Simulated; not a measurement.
All-electron atom: the darmstadtium ion Ds17+ in [Hg] 5f(5/2: 6, 7/2: 5) 6p(1/2: 2, 3/2: 0) (not the ground configuration).

Calculated with a radial shooting solver on a logarithmic mesh with Libxc functionals: Dirac Kohn-Sham, BLYP, spin-unpolarised, spherical densities, finite nucleus; Fermi nuclear charge, rms radius 6.05 fm (estimated from 0.836 A^(1/3) + 0.57 fm).

Energy parts (Ry):
part                        energy
total                  -89942.7601
kinetic                125893.1227
electron-nucleus      -244426.5932
Hartree                 29922.1016
exchange-correlation    -1331.3912

Orbitals (lengths in bohr, moments of r in powers of bohr; r(90%) holds 90 % of the orbital's charge):
1s1/2: occ. 2; eigenvalue (Ry) -13417.17; <1/r> 177.5; r(90%) 0.0193
2s1/2: occ. 2; eigenvalue (Ry) -2721.496; <1/r> 47.26; r(90%) 0.0673
2p1/2: occ. 2; eigenvalue (Ry) -2651.245; <1/r> 47.81; r(90%) 0.0569
2p3/2: occ. 4; eigenvalue (Ry) -1931.941; <1/r> 28.14; r(90%) 0.0743
3s1/2: occ. 2; eigenvalue (Ry) -743.2753; <1/r> 16.64; r(90%) 0.164
3p1/2: occ. 2; eigenvalue (Ry) -708.7678; <1/r> 16.68; r(90%) 0.156
3p3/2: occ. 4; eigenvalue (Ry) -535.6041; <1/r> 11.44; r(90%) 0.188
3d3/2: occ. 4; eigenvalue (Ry) -481.1191; <1/r> 11.34; r(90%) 0.166
3d5/2: occ. 6; eigenvalue (Ry) -450.8309; <1/r> 10.53; r(90%) 0.175
4s1/2: occ. 2; eigenvalue (Ry) -227.3676; <1/r> 7.093; r(90%) 0.340
4p1/2: occ. 2; eigenvalue (Ry) -210.5347; <1/r> 7.018; r(90%) 0.337
4p3/2: occ. 4; eigenvalue (Ry) -161.5134; <1/r> 5.235; r(90%) 0.396
4d3/2: occ. 4; eigenvalue (Ry) -135.1800; <1/r> 5.068; r(90%) 0.393
4d5/2: occ. 6; eigenvalue (Ry) -127.0968; <1/r> 4.780; r(90%) 0.409
4f5/2: occ. 6; eigenvalue (Ry) -92.51344; <1/r> 4.565; r(90%) 0.392
4f7/2: occ. 8; eigenvalue (Ry) -90.14999; <1/r> 4.457; r(90%) 0.399
5s1/2: occ. 2; eigenvalue (Ry) -75.54281; <1/r> 3.285; r(90%) 0.659
5p1/2: occ. 2; eigenvalue (Ry) -68.06777; <1/r> 3.186; r(90%) 0.675
5p3/2: occ. 4; eigenvalue (Ry) -54.02458; <1/r> 2.502; r(90%) 0.788
5d3/2: occ. 4; eigenvalue (Ry) -43.01390; <1/r> 2.310; r(90%) 0.844
5d5/2: occ. 6; eigenvalue (Ry) -40.94798; <1/r> 2.196; r(90%) 0.877
5f5/2: occ. 6; eigenvalue (Ry) -27.82291; <1/r> 1.879; r(90%) 1.02
5f7/2: occ. 5; eigenvalue (Ry) -27.35957; <1/r> 1.840; r(90%) 1.03
6s1/2: occ. 2; eigenvalue (Ry) -31.00995; <1/r> 1.568; r(90%) 1.26
6p1/2: occ. 2; eigenvalue (Ry) -28.08081; <1/r> 1.487; r(90%) 1.32
6p3/2: occ. 0; eigenvalue (Ry) -24.22120; <1/r> 1.235; r(90%) 1.51

The highest occupied level is 5f7/2 at -372.25 eV. Summed over all electrons, <r^2> = 19.17 bohr^2, which gives a Langevin (diamagnetic) susceptibility term of -15.2 x 10^-6 cm^3/mol. The electron density at the nucleus is 2.919e+07 e/bohr^3. The density falls to 0.001 e/bohr^3 at r = 1.97 bohr.

Timing: the calculation behind this took 0.47 s (wall time) on one thread (processor not recorded).
